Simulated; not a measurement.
`C[SiH](C)I` + HCl → `C[SiH](Cl)I` + CH₄ at 500 K and 1 bar (ligand exchange at the Si–C bond).

Computed with an electronic-structure code on PBE0-D4/def2-TZVP structures; ΔE is electronic, products minus reactants. CBS: MP2 limit from def2 TZ/QZ plus the TZ coupled-cluster correction, frozen cores. This one scheme is used for every species. Elements past krypton have def2 core potentials. For I outer-core shells are correlated without core-valence functions, which leaves a few kJ/mol of doubt a bond.

```csv
species,CCSD(T)/CBS energy (Eh),H − E (kJ/mol),S (J/(mol·K))
`C[SiH](C)I`,-666.90817,264.9,419.2
HCl,-460.38127,32.5,201.9
`C[SiH](Cl)I`,-1086.86491,167.1,403.8
CH₄,-40.46206,135.6,206.8
```

H − E and S are ideal-gas, rigid-rotor, harmonic terms from PBE0-D4/def2-TZVP, for one conformer and one mirror image of each species. 1 Eh = 2625.50 kJ/mol, R = 8.31446 J/(mol·K).

Task: By hand: ΔE, ΔH, ΔS and ΔG.

Result: ΔE = (-1086.86491) + (-40.46206) − (-666.90817) − (-460.38127) = -0.03753 Eh = -98.5 kJ/mol. Δ(H − E) = 167.1 + 135.6 − 264.9 − 32.5 = 5.3, so ΔH = -93.2 kJ/mol. ΔS = 403.8 + 206.8 − 419.2 − 201.9 = -10.5 J/(mol·K). ΔG = -93.2 − 500 × (-10.5)/1000 = -88.0 kJ/mol.

Task: By hand: the equilibrium constant, and the temperature at which ΔG would vanish if ΔH and ΔS stayed fixed.

Result: log₁₀ K = −ΔG/(RT ln 10) = 9.2. ΔG = 0 at ΔH/ΔS = 8876 K, far beyond where these terms or the molecules hold.

The number of gas molecules stays the same, so ΔS is small and ΔH decides. A doubt of 5 kJ/mol in ΔE shifts log₁₀ K by 0.5 here. Other conformers and mirror images would add mixing entropy, several J/(mol·K) or more a flexible species. These are equilibria of isolated gas molecules and say nothing of rates. Largest T1 diagnostic: 0.008 (customary marks: 0.02 for closed shells, 0.045 for open ones).

Wall times of runs on species here (2 to 11 atoms): PBE0-D4/def2-TZVP relaxation (4 runs), 0.65 to 21 s each; PBE0-D4/def2-TZVP vibrational analysis (4 runs), 1.5 s to 2.9 min each. They ran on 2 to 4 threads of Arm Neoverse V2 (where recorded). Some hosts were shared, so the times are rough. The program was a development build.
